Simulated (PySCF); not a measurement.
C2H7GeNO.
Z-matrix (Å and degrees, PBE0-D3(BJ)/def2-SVP geometry), rows numbered from 1:
```
C 
Ge  1  1.9429
C   2  2.0004  1  105.34
N   3  1.3553  2  118.19  1  -141.06
O   3  1.2146  2  118.48  1    39.72
H   1  1.0987  2  111.79  3  -164.70
H   1  1.0991  2  110.39  3    73.73
H   1  1.0996  2  107.58  3   -44.52
H   2  1.5481  1  112.64  3  -121.80
H   2  1.5404  1  111.47  3   116.23
H   4  1.0150  3  118.91  2   179.45
H   4  1.0098  3  121.83  2     4.34
```

Method used: PBE0-D3(BJ)/def2-SVP geometry optimisation, gas phase (PySCF).

Masses are those of the commonest isotopes; rigid-rotor values at the optimised geometry. The values belong to one conformer with, in the numbering `[CH3:1][GeH2:2][C:3]([NH2:4])=[O:5]`, C1–Ge2–C3–N4 -141°.

Q: Give the principal moments of inertia and the rotational constants in GHz.

A: Ia = 89.92, Ib = 230.92, Ic = 291.64 u·Å²; 505379 MHz·u·Å²/I gives 5620, 2189 and 1733 MHz, that is A = 5.6202, B = 2.1886, C = 1.7329 GHz.

Q: What kind of rotor is it?

A: An asymmetric top: κ = (2 × 2189 − 5620 − 1733)/(5620 − 1733) = -0.77.

Q: Is it planar, by Δ = Ic − Ia − Ib?

A: Not planar: Δ = Ic − Ia − Ib = -29.20 u·Å². For a rigid frame Δ = −2 Σ m c², so Σ m c² = 14.60 u·Å² lies off the ab plane: 6.46 from hydrogen and 8.14 from heavier atoms. The atom farthest from that plane is 1.60 Å away.

Q: Where do the levels up to J = 3 lie, in MHz?

A: Above 0(0,0):
J = 1: 1(0,1) 3921, 1(1,1) 7353, 1(1,0) 7809
J = 2: 2(0,2) 11722, 2(1,2) 14740, 2(1,1) 16107, 2(2,1) 26402, 2(2,0) 26445
J = 3: 3(0,3) 23319, 3(1,3) 25796, 3(1,2) 28527, 3(2,2) 38167, 3(2,1) 38376, 3(3,1) 56489, 3(3,0) 56492

Q: Which lines would a microwave search look for?

A: The dipole components are |μa| = 0.21 D, |μb| = 2.64 D, |μc| = 1.42 D. The squared components, which scale the intensities, stand as 0.01 : 1.00 : 0.29 (a : b : c). Some lines, for components of 0.1 D or more:

```json
{"type": "a", "branch": "Q", "J(Ka,Kc)": "5(2,3) ← 5(2,4)", "MHz": "1369", "lower level (cm⁻¹)": "2.446"}
{"type": "c", "branch": "Q", "J(Ka,Kc)": "4(1,4) ← 4(0,4)", "MHz": "1891", "lower level (cm⁻¹)": "1.288"}
{"type": "a", "branch": "R", "J(Ka,Kc)": "3(1,3) ← 2(1,2)", "MHz": "11055", "lower level (cm⁻¹)": "0.492"}
{"type": "c", "branch": "R", "J(Ka,Kc)": "2(1,1) ← 1(0,1)", "MHz": "12186", "lower level (cm⁻¹)": "0.131"}
{"type": "c", "branch": "Q", "J(Ka,Kc)": "4(3,2) ← 4(2,2)", "MHz": "17820", "lower level (cm⁻¹)": "1.816"}
{"type": "b", "branch": "Q", "J(Ka,Kc)": "4(3,1) ← 4(2,2)", "MHz": "17837", "lower level (cm⁻¹)": "1.816"}
{"type": "a", "branch": "R", "J(Ka,Kc)": "5(0,5) ← 4(0,4)", "MHz": "18851", "lower level (cm⁻¹)": "1.288"}
{"type": "b", "branch": "R", "J(Ka,Kc)": "3(2,2) ← 2(1,1)", "MHz": "22059", "lower level (cm⁻¹)": "0.537"}
{"type": "b", "branch": "Q", "J(Ka,Kc)": "5(4,1) ← 5(3,2)", "MHz": "25451", "lower level (cm⁻¹)": "3.070"}
{"type": "b", "branch": "R", "J(Ka,Kc)": "3(3,1) ← 2(2,0)", "MHz": "30045", "lower level (cm⁻¹)": "0.882"}
{"type": "c", "branch": "R", "J(Ka,Kc)": "3(3,0) ← 2(2,0)", "MHz": "30047", "lower level (cm⁻¹)": "0.882"}
```

Q: Estimate the classical rotational partition function at 100 K, 298.15 K and 500 K.

A: Point group C1, symmetry number σ = 1; q = (√π/σ)·√((kT/h)³/(ABC)), k/h = 20836.6 MHz/K: 36500 at 100 K, 188000 at 298.15 K, 408000 at 500 K.

Whether it is a minimum is left open (no frequencies). These are rigid-rotor constants of the computed structure; measured ground-state constants (B0) also hold zero-point vibration. A rigid rotor knows nothing of internal rotation, which can split or shift real lines. Quadrupole hyperfine structure (14N) is left out.

Timing: the PBE0-D3(BJ)/def2-SVP geometry optimisation behind this (12 atoms in its input) needed 74 s of wall time on one thread of Arm Neoverse V1, with a peak memory of 0.49 GiB. The host was shared with other jobs.
